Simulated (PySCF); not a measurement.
MBr for M along the halogens

PBE0 with double-zeta basis sets in PySCF, for the lowest determinant that a PBE0 search found; no spin–orbit coupling. De refers to high-spin ground-configuration atoms. A positive dipole means M(−)Br(+).

```csv
M,basis,state (unpaired electrons),Re (Å),ωe (cm⁻¹),De (eV),μ (D)
F,def2-SVP,singlet (closed shell),1.772,688,2.49,1.58
Cl,cc-pVDZ-PP/cc-pV(D+d)Z,singlet (closed shell),2.152,445,2.24,0.67
I,def2-SVP,singlet (closed shell),2.491,273,2.05,-0.85
At,def2-SVP,singlet (closed shell),2.593,241,1.98,-1.55
```

Q: By what factor does the well depth vary along the series?

A: At PBE0 it runs from 1.98 eV (AtBr) to 2.49 eV (BrF), a factor of 1.26.

The rows differ in basis set, which adds steps of its own.

Relativity is treated differently too: F no relativity; Cl scalar-relativistic core potentials; I scalar-relativistic core potentials; At scalar-relativistic core potentials.

Down a group bonds as a rule get longer and wavenumbers fall, partly through the reduced mass; this series shows no clear exception.

These are scalar-relativistic numbers at best; spin–orbit coupling would shift them, the dissociation energy most.
